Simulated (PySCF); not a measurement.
Stepwise substitution at one centre (Ge Cl-OCH3). Gas-phase values, no solvent. One relaxed conformer stands for each flexible species; it need not be the lowest. Strings in code marks are SMILES.

These are PBE-D3(BJ)/def2-TZVP // PBE0-D3(BJ)/def2-SVP (PySCF) values and carry that method's errors. 

```tsv
species	HOMO–LUMO gap (eV)	S1 oscillator strength
0 of 4 Cl replaced by OCH3 (`[Cl][Ge]([Cl])([Cl])[Cl]`)	4.89	0.000
1 of 4 Cl replaced by OCH3	4.58	0.005
2 of 4 Cl replaced by OCH3	4.95	0.005
3 of 4 Cl replaced by OCH3 (`[O](C)[Ge]([O]C)([O]C)[Cl]`)	5.41	0.005
```
